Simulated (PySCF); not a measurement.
C3H10Si3, SMILES C1(C=C)[SiH2][SiH2][SiH2]1. Heavy atoms are numbered as in [CH2:1]=[CH:2][CH:3]1[SiH2:4][SiH2:5][SiH2:6]1. Hydrogens are named by the atom that carries them.

Geometry: B3LYP-D3(BJ)/def2-SVP. This is a generated structure with no PubChem entry under its InChIKey; it may be hypothetical. The values are those of a single conformer.

Calculation: PBE/def2-TZVP (PySCF).

ESP charges are fitted to the potential on shells at 1.4 to 2.0 van der Waals radii. Atomic charges (e), one atom of each kind:

```json
[
 {"atom": "C1 (CH2)", "ESP fit": "-0.54", "Mulliken": "-0.27", "meta-Löwdin": "-0.29", "IAO": "-0.35"},
 {"atom": "C2 (CH)", "ESP fit": "-0.02", "Mulliken": "-0.13", "meta-Löwdin": "-0.09", "IAO": "-0.13"},
 {"atom": "C3 (CH)", "ESP fit": "-0.10", "Mulliken": "-0.12", "meta-Löwdin": "-0.48", "IAO": "-0.61"},
 {"atom": "Si4 (SiH2)", "ESP fit": "0.06", "Mulliken": "0.10", "meta-Löwdin": "0.34", "IAO": "0.44"},
 {"atom": "Si5 (SiH2)", "ESP fit": "-0.01", "Mulliken": "-0.04", "meta-Löwdin": "0.05", "IAO": "0.10"},
 {"atom": "H on C1", "ESP fit": "0.19", "Mulliken": "0.11", "meta-Löwdin": "0.11", "IAO": "0.14"},
 {"atom": "H on C2", "ESP fit": "0.12", "Mulliken": "0.10", "meta-Löwdin": "0.11", "IAO": "0.14"},
 {"atom": "H on C3", "ESP fit": "0.14", "Mulliken": "0.09", "meta-Löwdin": "0.13", "IAO": "0.16"},
 {"atom": "H on Si4", "ESP fit": "-0.02", "Mulliken": "-0.01", "meta-Löwdin": "-0.07", "IAO": "-0.09"},
 {"atom": "H on Si5", "ESP fit": "0.00", "Mulliken": "0.00", "meta-Löwdin": "-0.04", "IAO": "-0.07"}
]
```

Computed Mayer and Wiberg (Löwdin basis) orders of the bonds:
```tsv
bond	Mayer	Wiberg
C1–C2	1.92	2.15
C2–C3	1.02	1.28
C3–Si4	0.93	1.05
Si4–Si5	0.95	1.09
C3–Si6	0.93	1.05
Si5–Si6	0.95	1.09
```
